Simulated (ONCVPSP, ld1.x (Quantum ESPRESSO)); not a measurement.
# Pseudopotentials across the periodic table

Generated with ld1.x 7.5 (TM, RRKJ, ultrasoft, PAW), atompaw 4.2 or ONCVPSP 4.0.1. The cutoff is in Ry: for ld1.x and atompaw files where the sum of valence levels is converged to 10 mRy in a Bessel basis, for ONCV files where the hardest occupied wave has 1 mHa per electron of residual kinetic energy. The error is the largest all-electron minus pseudo excitation energy over each file’s own test configurations (ionisations up to +4, promotions, holes and added fractions of an electron), all of which were solved. The labels leave out finer settings (local radius, basis sizes, second energies), which also bear on the numbers. Spin-polarised tests are not counted. The rows are a selection from randomly drawn settings: files with unsolved tests, undetermined cutoffs or missed reference levels are left out.

A true bound ghost makes a file unfit for plane-wave use even where its test errors are small: the radial tests pick states by their node count and pass the ghost by.

```tsv
element	potential	cutoff (Ry)	largest error (meV)	bound ghosts
C	TM semilocal, PBEsol, non-relativistic, rc 0.95/2.76/1.65 (spd), local s, core correction no, reference 2s1.75 2p2.25	35	+1735	none
O	ONCV, PBEsol, non-relativistic, rc 0.90/1.15 (sp), local smoothed, core correction yes, reference 2s2 2p4, qcut 6.2/9.4, projectors 1/2	242	+435	none
V	ONCV, LDA (Perdew-Wang 92), scalar-relativistic, rc 1.85/1.75/1.70 (spd), local smoothed, core correction no, reference 3s2 3p6 3d3 4s1.75 4p0.25, qcut 6.6/9.9/8, projectors 2/2/2	53	+73	none
Zr	TM, LDA (PZ), scalar-relativistic, rc 3.20/2.25/2.35 (spd), local smoothed, core correction yes, reference 4p6 4d2 5s2 5p0	25	-158	none
Pb	ONCV, PW91, scalar-relativistic, rc 1.40/1.85/1.90/1.45 (spdf), local smoothed, core correction yes, reference 5s2 5p6 5d10 6s2 6p1, qcut 8.7/8.3/9.6/7.5, projectors 2/3/2/1	60	-239	none
Np	ONCV, PBE, scalar-relativistic, rc 2.50/3.15/3.60/1.40 (spdf), local smoothed, core correction yes, reference 5f4 6s2 6p6 6d1 7s1 7p1, qcut 5.4/3.5/5.1/10.3, projectors 2/2/1/2	92	+60	s, p, d
Es	ONCV, PBE, non-relativistic, rc 2.80/2.75/2.60/0.90 (spdf), local smoothed, core correction yes, reference 5f11 6s2 6p6 7s2, qcut 4.6/4.9/3.7/14, projectors 2/2/2/1	183	+58	s, p, d
```

(1) Fill in the row for Co: ONCV, PBE, scalar-relativistic, rc 1.10/1.20/1.20 (spd), local smoothed, core correction yes, reference 3s2 3p6 3d7 4s1 4p1, qcut 12.3/12.4/10.7, projectors 2/2/2.

(2) Fill in the row for V: ONCV, LDA (Perdew-Wang 92), scalar-relativistic, rc 1.55/1.65/1.95 (spd), local smoothed, core correction yes, reference 3s2 3p6 3d3.5 4s1.5, qcut 5.9/8.9/9.8, projectors 2/2/1.

(3) Fill in the row for Cd: ONCV, Wu-Cohen, scalar-relativistic, rc 1.15/0.95/1.20 (spd), local smoothed, core correction yes, reference 4s2 4p6 4d10 5s1, qcut 9.8/7.5/6.8, projectors 3/3/2.

Answers

(1) cutoff 109 Ry, largest error +11 meV, bound ghosts: none.

(2) cutoff 64 Ry, largest error +85 meV, bound ghosts: none.

(3) cutoff 284 Ry, largest error -6.9 meV, bound ghosts: p.

Timing: 10 timed runs behind this took 1.9 to 9.5 s of wall time each (median 4.9 s), on one thread (processor not recorded).
